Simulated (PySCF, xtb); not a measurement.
C4H8OSi, SMILES [SiH3]/C=C1\CCO1.

Harmonic wavenumbers (cm⁻¹) from GFN2-xTB in xtb at its own minimum, in rising order: 15, 121, 140, 198, 382, 436, 519, 550, 703, 774, 787, 795, 798, 812, 835, 953, 1009, 1034, 1063, 1107, 1113, 1143, 1195, 1241, 1276, 1442, 1474, 1741, 2224, 2239, 2254, 2954, 2973, 3014, 3021, 3063.

Question: What does PBE-D3(BJ)/def2-SVP in PySCF give at its own minimum? (The exact figures need the calculation; the answer reports its results.)

Answer: 87, 114, 143, 181, 383, 450, 549, 628, 730, 767, 777, 812, 889, 902, 905, 929, 959, 1000, 1013, 1096, 1119, 1149, 1176, 1216, 1318, 1387, 1446, 1693, 2140, 2146, 2153, 2987, 3019, 3049, 3080, 3097. Paired by order, the mean absolute difference is 39 cm⁻¹ and the zero-point energies are 64.9 and 65.0 kcal/mol.
